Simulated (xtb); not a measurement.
Here is a job for xtb.
```
$ xtb mol.xyz --gfn 1 --chrg 1 --etemp 10000 --json

# file mol.xyz
5

F      2.31494773    -0.25956150     0.00875052
B      1.11718203    -0.12526306     0.00422296
B     -0.65556670     0.07350485    -0.00247805
F     -1.16256958     1.24631215     0.11347385
F     -1.40883111    -0.95799609    -0.12319377
```

Task: What is the computed total energy (a free energy at this electronic temperature) (GFN1-xTB in xtb)?

Result: -17.8026 Eh

Task: What is the computed HOMO-LUMO gap (GFN1-xTB)?

Result: 4.87 eV

Task: Give the partial charges in atom order at the level GFN1-xTB.

Result: F1 -0.03, B2 0.65, B3 0.68, F4 -0.15, F5 -0.15
